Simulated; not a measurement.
All-electron atom: the polonium ion Po+ in [Hg] 6p3.

Method: scalar-relativistic Kohn-Sham, PBEsol, spin-unpolarised, spherical densities, point nucleus; computed with a radial shooting solver on a logarithmic mesh with Libxc functionals.

Energy parts (hartree):
total: -22186.5589
kinetic: 25267.0425
electron-nucleus: -55518.6745
Hartree: 8461.8166
exchange-correlation: -396.7435

Orbitals (lengths in bohr, moments of r in powers of bohr):
[
 {"orbital": "1s", "occ.": "2", "eigenvalue (hartree)": "-3427.523", "<1/r>": "105.4"},
 {"orbital": "2s", "occ.": "2", "eigenvalue (hartree)": "-618.8711", "<1/r>": "24.75"},
 {"orbital": "2p", "occ.": "6", "eigenvalue (hartree)": "-527.8477", "<1/r>": "21.54"},
 {"orbital": "3s", "occ.": "2", "eigenvalue (hartree)": "-150.4332", "<1/r>": "9.166"},
 {"orbital": "3p", "occ.": "6", "eigenvalue (hartree)": "-124.5304", "<1/r>": "8.239"},
 {"orbital": "3d", "occ.": "10", "eigenvalue (hartree)": "-98.95034", "<1/r>": "7.717"},
 {"orbital": "4s", "occ.": "2", "eigenvalue (hartree)": "-35.21530", "<1/r>": "3.960"},
 {"orbital": "4p", "occ.": "6", "eigenvalue (hartree)": "-26.73245", "<1/r>": "3.545"},
 {"orbital": "4d", "occ.": "10", "eigenvalue (hartree)": "-17.17485", "<1/r>": "3.193"},
 {"orbital": "4f", "occ.": "14", "eigenvalue (hartree)": "-6.68046", "<1/r>": "2.814"},
 {"orbital": "5s", "occ.": "2", "eigenvalue (hartree)": "-6.63374", "<1/r>": "1.695"},
 {"orbital": "5p", "occ.": "6", "eigenvalue (hartree)": "-4.21655", "<1/r>": "1.455"},
 {"orbital": "5d", "occ.": "10", "eigenvalue (hartree)": "-1.53466", "<1/r>": "1.119"},
 {"orbital": "6s", "occ.": "2", "eigenvalue (hartree)": "-0.92111", "<1/r>": "0.6387"},
 {"orbital": "6p", "occ.": "3", "eigenvalue (hartree)": "-0.47839", "<1/r>": "0.4832"},
 {"orbital": "7s", "occ.": "0", "eigenvalue (hartree)": "-0.18640", "<1/r>": "0.2396"}
]

The highest occupied level is 6p at -13.018 eV. For comparison, the ionisation energy in NIST's Atomic Spectra Database is 19 eV (semi-empirical). In exact Kohn-Sham theory the highest level is minus the ionisation energy, but local and semilocal functionals leave it too shallow, through self-interaction and a potential that decays too fast; potentials with the right tail come closer. The density falls to 0.001 e/bohr^3 at r = 4.34 bohr. Summed over all electrons, <r^2> = 62.43 bohr^2, which gives a Langevin (diamagnetic) susceptibility term of -49.4 x 10^-6 cm^3/mol.

Beside tabulated values, note that spin-unpolarised runs miss the spin-polarisation part of the exchange energy of open shells, and scalar-relativistic runs lack spin-orbit coupling.

Cost: the calculation behind this took 0.18 s of wall time on one thread (processor not recorded).
